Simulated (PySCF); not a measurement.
PySCF input for MgH2, SMILES [MgH2], ωB97X/def2-TZVPD. Coordinates come from a PBE0-D3(BJ)/def2-TZVPD optimisation.

```python
import numpy as np
from pyscf import gto, scf, dft, lo
from pyscf.data import radii
from pyscf.prop.polarizability import rks as pol

mol = gto.M(
    atom='''
    Mg    0.00000000    0.00000000    0.00000000
    H     0.00000000    0.00000000   -1.70606651
    H     0.00000000    0.00000000    1.70606651
    ''',
    basis='def2-TZVPD',
    charge=0,
    spin=0,
    symmetry=True,
    symmetry_subgroup='D2h',
    max_memory=1600,
    verbose=4,
)
mf = dft.RKS(mol, xc='wb97x').density_fit(auxbasis='def2-universal-jkfit')
mf.grids.level = 3
mf.conv_tol = 1e-10
mf.max_cycle = 100
mf.kernel()
mf.analyze()

# [left out here: the lines that compute and print the populations, bond orders and multipoles]
```

It prints:

```
PySCF version 2.14.0

[INPUT] verbose = 4
[INPUT] num. atoms = 3
[INPUT] num. electrons = 14
[INPUT] charge = 0
[INPUT] spin (= nelec alpha-beta = 2S) = 0
[INPUT] symmetry True subgroup D2h
[INPUT] Mole.unit = angstrom
[INPUT] Symbol           X                Y                Z      unit          X                Y                Z       unit  Magmom
[INPUT]  1 Mg     0.000000000000   0.000000000000   0.000000000000 AA    0.000000000000   0.000000000000   0.000000000000 Bohr   0.0
[INPUT]  2 H      0.000000000000   0.000000000000  -1.706066510000 AA    0.000000000000   0.000000000000  -3.223998454193 Bohr   0.0
[INPUT]  3 H      0.000000000000   0.000000000000   1.706066510000 AA    0.000000000000   0.000000000000   3.223998454193 Bohr   0.0

nuclear repulsion = 7.59925922673437
point group symmetry = Dooh, use subgroup D2h
symmetry origin: [0. 0. 0.]
symmetry axis x: [1. 0. 0.]
symmetry axis y: [0. 1. 0.]
symmetry axis z: [0. 0. 1.]
num. orbitals of irrep Ag = 16
num. orbitals of irrep B1g = 3
num. orbitals of irrep B2g = 5
num. orbitals of irrep B3g = 5
num. orbitals of irrep B1u = 10
num. orbitals of irrep B2u = 7
num. orbitals of irrep B3u = 7
number of shells = 23
number of NR pGTOs = 78
number of NR cGTOs = 53
basis = def2-TZVPD
ecp = {}


******** <class 'pyscf.df.df_jk.DFSymAdaptedRKS'> ********
method = DFSymAdaptedRKS
initial guess = minao
damping factor = 0
level_shift factor = 0
DIIS = <class 'pyscf.scf.diis.CDIIS'>
diis_start_cycle = 1
diis_space = 8
diis_damp = 0
SCF conv_tol = 1e-10
SCF conv_tol_grad = None
SCF max_cycles = 100
direct_scf = False
XC library pyscf.dft.libxc version 7.1.2
    S. Lehtola, C. Steigemann, M. J. T. Oliveira, and M. A. L. Marques,  SoftwareX 7, 1–5 (2018)
XC functionals = wb97x
    J.-D. Chai and M. Head-Gordon,  J. Chem. Phys. 128, 084106 (2008)
radial grids:
    Treutler-Ahlrichs [JCP 102, 346 (1995); DOI:10.1063/1.469408] (M4) radial grids

becke partition: Becke, JCP 88, 2547 (1988); DOI:10.1063/1.454033
pruning grids: <function nwchem_prune>
grids dens level: 3
symmetrized grids: True
atomic radii adjust function: <function treutler_atomic_radii_adjust>
small_rho_cutoff = 0
Freeze 0 electrons in irreps []
    14 free electrons in irreps Ag B1g B2g B3g B1u B2u B3u
Set gradient conv threshold to 1e-05
Initial guess from minao.
tot grids = 38200
******** <class 'pyscf.df.df.DF'> ********
auxbasis = def2-universal-jkfit
Create RSH-DF object <pyscf.df.df.DF object> for omega=0.3
******** <class 'pyscf.df.df.DF'> ********
auxbasis = auxmol.basis = def2-universal-jkfit
init E= -201.01771145348
HOMO (B1u) = -0.292145370748519  LUMO (Ag) = -0.0108526624453651  gap/eV = 7.65436
cycle= 1 E= -201.216699273087  delta_E= -0.199  |g|= 0.151  |ddm|=  1.1
HOMO (B1u) = -0.347506567652971  LUMO (B2u) = 0.0249400644144717  gap/eV = 10.13479
cycle= 2 E= -201.228772298274  delta_E= -0.0121  |g|= 0.0516  |ddm|= 0.194
HOMO (B1u) = -0.353309466830568  LUMO (B2u) = 0.0275895323361273  gap/eV = 10.36479
cycle= 3 E= -201.229904844257  delta_E= -0.00113  |g|= 0.0191  |ddm|= 0.0752
HOMO (B1u) = -0.354463158207868  LUMO (B2u) = 0.0282913579372794  gap/eV = 10.41528
cycle= 4 E= -201.230115691734  delta_E= -0.000211  |g|= 0.0028  |ddm|= 0.0327
HOMO (B1u) = -0.353648587005948  LUMO (B2u) = 0.0283369968184124  gap/eV = 10.39436
cycle= 5 E= -201.230124785437  delta_E= -9.09e-06  |g|= 0.000322  |ddm|= 0.00923
HOMO (B1u) = -0.353766601473965  LUMO (B3u) = 0.0282875714049018  gap/eV = 10.39622
cycle= 6 E= -201.230124879523  delta_E= -9.41e-08  |g|= 4.15e-05  |ddm|= 0.0016
HOMO (B1u) = -0.353773157967255  LUMO (B2u) = 0.0282822025191214  gap/eV = 10.39626
cycle= 7 E= -201.230124881314  delta_E= -1.79e-09  |g|= 6.72e-06  |ddm|= 0.000348
HOMO (B1u) = -0.353776360260273  LUMO (B3u) = 0.0282806625989893  gap/eV = 10.39630
cycle= 8 E= -201.230124881362  delta_E= -4.8e-11  |g|= 4.47e-07  |ddm|= 6.35e-05
HOMO (B1u) = -0.353776309018926  LUMO (B3u) = 0.0282806735699839  gap/eV = 10.39630
Extra cycle  E= -201.230124881362  delta_E= -1.71e-13  |g|= 1.12e-07  |ddm|= 2.67e-06
converged SCF energy = -201.230124881362
**** SCF Summaries ****
Total Energy =                        -201.230124881362428
Nuclear Repulsion Energy =               7.599259226734367
One-electron Energy =                 -295.647296453477793
Two-electron Energy =                   86.817912345381004
Two-electron Coulomb Energy =          104.014264303985811
DFT Exchange-Correlation Energy =      -17.196351958604808
HOMO-LUMO gap [eV] =                    10.396300034863241
Wave-function symmetry = Ag
occupancy for each irrep:     Ag  B1g  B2g  B3g  B1u  B2u  B3u
                               3    0    0    0    2    1    1
**** MO energy ****
MO #1 (Ag #1), energy= -46.8463631658545 occ= 2
MO #2 (Ag #2), energy= -3.22182299101387 occ= 2
MO #3 (B2u #1), energy= -1.96418249879215 occ= 2
MO #4 (B3u #1), energy= -1.96418249879215 occ= 2
MO #5 (B1u #1), energy= -1.95500259824153 occ= 2
MO #6 (Ag #3), energy= -0.407633910536345 occ= 2
MO #7 (B1u #2), energy= -0.353776309018926 occ= 2
MO #8 (B2u #2), energy= 0.028280673569985 occ= 0
MO #9 (B3u #2), energy= 0.0282806735699839 occ= 0
MO #10 (Ag #4), energy= 0.0602381218804648 occ= 0
MO #11 (B1u #3), energy= 0.0760517639702849 occ= 0
MO #12 (B2u #3), energy= 0.10598304814751 occ= 0
MO #13 (B3u #3), energy= 0.10598304814751 occ= 0
MO #14 (Ag #5), energy= 0.114868105480693 occ= 0
MO #15 (B2g #1), energy= 0.170499428527396 occ= 0
MO #16 (B3g #1), energy= 0.170499428527396 occ= 0
MO #17 (Ag #6), energy= 0.178047151723131 occ= 0
MO #18 (B1g #1), energy= 0.178047186386679 occ= 0
MO #19 (B1u #4), energy= 0.241793746843173 occ= 0
MO #20 (B1u #5), energy= 0.27600342484388 occ= 0
MO #21 (B2u #4), energy= 0.306478413977178 occ= 0
MO #22 (B3u #4), energy= 0.306478413977178 occ= 0
MO #23 (Ag #7), energy= 0.333475285520288 occ= 0
MO #24 (Ag #8), energy= 0.371262221406418 occ= 0
MO #25 (B2g #2), energy= 0.41682188920868 occ= 0
MO #26 (B3g #2), energy= 0.41682188920868 occ= 0
MO #27 (B2u #5), energy= 0.438863534365971 occ= 0
MO #28 (B3u #5), energy= 0.43886353436597 occ= 0
MO #29 (Ag #9), energy= 0.559983535561974 occ= 0
MO #30 (B1u #6), energy= 0.627367325059335 occ= 0
MO #31 (B1u #7), energy= 0.677332757604007 occ= 0
MO #32 (B2g #3), energy= 0.69471488371153 occ= 0
MO #33 (B3g #3), energy= 0.694714883711532 occ= 0
MO #34 (Ag #10), energy= 0.711370021021386 occ= 0
MO #35 (B1g #2), energy= 0.711370832652928 occ= 0
MO #36 (Ag #11), energy= 0.944038397550237 occ= 0
MO #37 (B2u #6), energy= 1.75040130439736 occ= 0
MO #38 (B3u #6), energy= 1.75040130439736 occ= 0
MO #39 (B2g #4), energy= 1.85455134000268 occ= 0
MO #40 (B3g #4), energy= 1.85455134000268 occ= 0
MO #41 (B2u #7), energy= 1.96860420165635 occ= 0
MO #42 (B3u #7), energy= 1.96860420165634 occ= 0
MO #43 (B1u #8), energy= 2.00081786792998 occ= 0
MO #44 (B1u #9), energy= 2.09682319775102 occ= 0
MO #45 (Ag #12), energy= 2.27660603585284 occ= 0
MO #46 (Ag #13), energy= 2.82271384117585 occ= 0
MO #47 (B1u #10), energy= 2.85363687811298 occ= 0
MO #48 (Ag #14), energy= 4.90977740779803 occ= 0
MO #49 (Ag #15), energy= 6.53623907962151 occ= 0
MO #50 (B1g #3), energy= 6.53623913561397 occ= 0
MO #51 (B2g #5), energy= 6.55422266723862 occ= 0
MO #52 (B3g #5), energy= 6.55422266723862 occ= 0
MO #53 (Ag #16), energy= 6.71631747515936 occ= 0
 ** Mulliken pop on meta-lowdin orthogonal AOs  **
 ** Mulliken pop  **
pop of  0 Mg 1s           1.99999
pop of  0 Mg 2s           1.99973
pop of  0 Mg 3s           0.84758
pop of  0 Mg 4s           0.00450
pop of  0 Mg 5s           0.00014
pop of  0 Mg 2px          1.99982
pop of  0 Mg 2py          1.99982
pop of  0 Mg 2pz          1.99987
pop of  0 Mg 3px          0.00007
pop of  0 Mg 3py          0.00007
pop of  0 Mg 3pz          0.05435
pop of  0 Mg 4px          0.00002
pop of  0 Mg 4py          0.00002
pop of  0 Mg 4pz          0.00467
pop of  0 Mg 5px          0.00005
pop of  0 Mg 5py          0.00005
pop of  0 Mg 5pz          0.00142
pop of  0 Mg 6px          0.00002
pop of  0 Mg 6py          0.00002
pop of  0 Mg 6pz          0.00448
pop of  0 Mg 3dxy         0.00000
pop of  0 Mg 3dyz         0.00000
pop of  0 Mg 3dz^2        0.00095
pop of  0 Mg 3dxz         0.00000
pop of  0 Mg 3dx2-y2      0.00000
pop of  0 Mg 4dxy         0.00000
pop of  0 Mg 4dyz         0.00000
pop of  0 Mg 4dz^2        0.00556
pop of  0 Mg 4dxz         0.00000
pop of  0 Mg 4dx2-y2      0.00000
pop of  0 Mg 5dxy         0.00000
pop of  0 Mg 5dyz         0.00000
pop of  0 Mg 5dz^2        0.00034
pop of  0 Mg 5dxz         0.00000
pop of  0 Mg 5dx2-y2      0.00000
pop of  1 H 1s            1.50086
pop of  1 H 2s            0.02392
pop of  1 H 3s            0.00593
pop of  1 H 2px           0.00000
pop of  1 H 2py           0.00000
pop of  1 H 2pz           0.00725
pop of  1 H 3px           0.00000
pop of  1 H 3py           0.00000
pop of  1 H 3pz           0.00024
pop of  2 H 1s            1.50086
pop of  2 H 2s            0.02392
pop of  2 H 3s            0.00593
pop of  2 H 2px           0.00000
pop of  2 H 2py           0.00000
pop of  2 H 2pz           0.00725
pop of  2 H 3px           0.00000
pop of  2 H 3py           0.00000
pop of  2 H 3pz           0.00024
 [note: PySCF takes these on meta-Lowdin orbitals]
 ** Mulliken atomic charges  **
charge of    0Mg =      1.07646
charge of    1H =     -0.53823
charge of    2H =     -0.53823
Dipole moment(X, Y, Z, Debye):  0.00000,  0.00000,  0.00000
Mulliken charges [ 0.4794 -0.2397 -0.2397] spin [0. 0. 0.]
lowdin charges [ 0.5038 -0.2519 -0.2519] spin [0. 0. 0.]
meta_lowdin charges [ 1.0765 -0.5382 -0.5382] spin [0. 0. 0.]
IAO charges [ 1.203  -0.6015 -0.6015] spin [0. 0. 0.]
bond order Mg1-H2: Mayer 0.862, Wiberg (Lowdin) 0.993
bond order Mg1-H3: Mayer 0.862, Wiberg (Lowdin) 0.993
dipole / D [0. 0. 0.] traceless quadrupole (Buckingham) / D A [[  6.3338   0.       0.    ]
 [  0.       6.3338   0.    ]
 [  0.       0.     -12.6676]]
ESP charges [ 0.8687 -0.4344 -0.4344]
Isotropic polarizability 34.6607806861
Polarizability anisotropy 5.62742601386
```

Self-consistency was reached.
